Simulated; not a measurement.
A set of 12 reactions (ligand exchange), with CCSD(T)/CBS values in kJ/mol:

```
                                                                                      reaction      ΔE
                          `O=C[SiH](Cl)O[SiH3]` + `O[AsH2]` → `O[AsH][SiH3]` + `O=C[SiH](O)Cl`    80.4
`[GeH3][SiH2][GeH2][SiH2][GeH2][GeH3]` + HCl → `[Cl][GeH3]` + `[SiH3][GeH2][SiH2][GeH2][GeH3]`   -40.4
                                                     `N[SiH2]BF` + `OBO` → `OBOBF` + `N[SiH3]`  -157.1
                             `C[Se][BH][AlH2]` + `[NH2][AlH2]` → `[AlH2][NH][AlH2]` + `B[Se]C`  -116.5
                                       `[SiH3]OC1=CS1` + `NC(N)O` → `NC(O)N[SiH3]` + `OC1=CS1`    47.0
                                 `O[SiH2][SiH2]CF` + `CC(O)=S` → `CC(=S)O[SiH2]O` + `FC[SiH3]`   -87.1
                                     `N[SiH2]S` + `N[Si](O)(F)F` → `N[SiH2]O[Si](N)(F)F` + H₂S   -65.0
              `[F][GaH][SiH3]` + `[CH3][AlH][SiH2]S` → `[CH3][AlH][SiH2]S[SiH3]` + `[F][GaH2]`   -59.8
                            `C[N]([SiH2]Cl)[GeH2][Cl]` + H₂S → `S[SiH2]Cl` + `C[NH][GeH2][Cl]`    10.8
                                                     `C[SiH3]` + `B1CN1` → `[SiH3]N1BC1` + CH₄   -78.7
                     `Cl[SiH2][O][SnH3]` + `[NH2][AlH2]` → `[AlH2][NH][SiH2]Cl` + `[OH][SnH3]`    61.8
                                 `[SiH3][SiH3]` + `[SiH3]C1=CN1` → `[SiH3]C1=CN1[SiH3]` + SiH₄   -23.9
```

Gas-phase electronic energies from the program, PBE0-D4/def2-TZVP geometries. CBS: MP2 limit from def2 TZ/QZ plus the TZ coupled-cluster correction, frozen cores. This one scheme is used for every species. Functionals use def2-TZVPP. B3LYP here is the variant with VWN-RPA as its local correlation; programs differ in this. def2 core potentials past Kr. For As, Ga, Ge, Se, Sn outer-core shells are correlated without core-valence functions, which leaves a few kJ/mol of doubt a bond. Scalar relativity is left out up to krypton. One conformer a species, not always the lowest. Close contacts that the SMILES don't draw, and that count in the energies: H···Al 1.98 Å in `[CH3][AlH][SiH2]S[SiH3]`.

**Question.** Give the mean, mean absolute and largest difference (level minus CCSD(T)/CBS, kJ/mol) for: PBE-D4, r2SCAN-D4, B3LYP-D4, PBE, r2SCAN, PBE0, B3LYP, MP2/def2-TZVPP, CCSD/def2-TZVPP, CCSD(T)/def2-TZVPP, HF/def2-QZVPP, MP2/def2-QZVPP, SCS-MP2/def2-QZVPP, MP2/CBS(def2). (An estimate is asked.)

**Answer.** The program gave:
```
             level  mean  mean absolute  largest
            PBE-D4   4.3           12.9     27.2
         r2SCAN-D4  -0.4            4.1     10.0
          B3LYP-D4  -0.8            2.3      6.1
               PBE   4.5           15.2     29.8
            r2SCAN  -0.3            4.8    -10.9
              PBE0   2.9           11.5     22.0
             B3LYP  -0.4            6.0     21.6
    MP2/def2-TZVPP  -3.8            5.2    -11.2
   CCSD/def2-TZVPP   0.0            2.9      6.7
CCSD(T)/def2-TZVPP   0.0            1.3      3.8
     HF/def2-QZVPP  -5.5           15.9    -42.0
    MP2/def2-QZVPP  -3.9            5.3    -11.9
SCS-MP2/def2-QZVPP  -3.8            6.4    -11.9
     MP2/CBS(def2)  -3.7            4.9    -12.2
```

The largest T1 diagnostic in the set is 0.017, for `CC(O)=S` (customary mark 0.02).

CCSD(T)/CBS is a level of theory with its own doubt, and the functionals carry their triple-zeta basis error, so these figures describe this set and don't rank the functionals.

Wall-clock times of runs on species here (2 to 20 atoms): PBE-D4/def2-TZVPP single point (46 runs), 0.2 to 7 s each on 2 to 6 threads, plus one NVIDIA H100 GPU for 5 of the runs; B3LYP-D4/def2-TZVPP single point (46 runs), 0.25 to 9 s each on 2 to 6 threads, plus one NVIDIA H100 GPU for 5 of the runs; r2SCAN-D4/def2-TZVPP single point (46 runs), 0.45 to 8.5 s each on 2 to 6 threads, plus one NVIDIA H100 GPU for 5 of the runs; CCSD(T)/def2-QZVPP single point (11 runs), 0.95 s to 8.6 min each on 2 to 4 threads, plus one NVIDIA H100 GPU for 3 of the runs; PBE0-D4/def2-TZVP relaxation (46 runs), 0.6 to 94 s each on 2 to 6 threads, plus one NVIDIA H100 GPU for 5 of the runs; PBE0-D4/def2-TZVP vibrational analysis (34 runs), 1.5 s to 3.8 min each on 2 to 4 threads. They ran on various AMD EPYC, Arm Neoverse and Intel Xeon processors (where recorded). Some hosts and some GPUs were shared with other jobs. The program was a development build.
